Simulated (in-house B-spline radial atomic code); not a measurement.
Orbital energies and mean radii along the 19-electron series, configuration 1s2 2s2 2p6 3s2 3p6 3d3/2(1). The effective charge is n√(-2ε), a non-relativistic measure. Computed with a radial B-spline atomic code at the basis-set limit: Dirac-Hartree-Fock, jj configuration that fills j = l - 1/2 first, finite nuclei.

```csv
ion,Z,energy of 3d3/2 (Eh),mean radius of 3d3/2 (bohr),energy of 3p1/2 (Eh),mean radius of 3p1/2 (bohr),energy of 3p3/2 (Eh),mean radius of 3p3/2 (bohr),effective charge of 3d3/2
Hg61+,80,-239.43,0.14753,-268.87,0.15942,-249.84,0.17241,65.649
Tl62+,81,-247.02,0.14526,-277.81,0.15667,-257.59,0.16984,66.681
Pb63+,82,-254.73,0.14306,-286.93,0.154,-265.47,0.16735,67.713
Bi64+,83,-262.56,0.14091,-296.24,0.15139,-273.48,0.16492,68.747
Po65+,84,-270.52,0.13883,-305.75,0.14884,-281.61,0.16256,69.781
At66+,85,-278.6,0.1368,-315.45,0.14635,-289.87,0.16026,70.815
```

**Question.** How does the screening of 3d3/2 change?

**Answer.** Z less the effective charge goes from 14.35 at Z = 80 to 14.18 at Z = 85; as the effective charge is taken from the energy by the non-relativistic formula, relativistic binding enters this too.

Run times: 6 timed runs behind this took 0.19 to 0.3 s of wall time each (median 0.25 s), on one thread (processor not recorded).
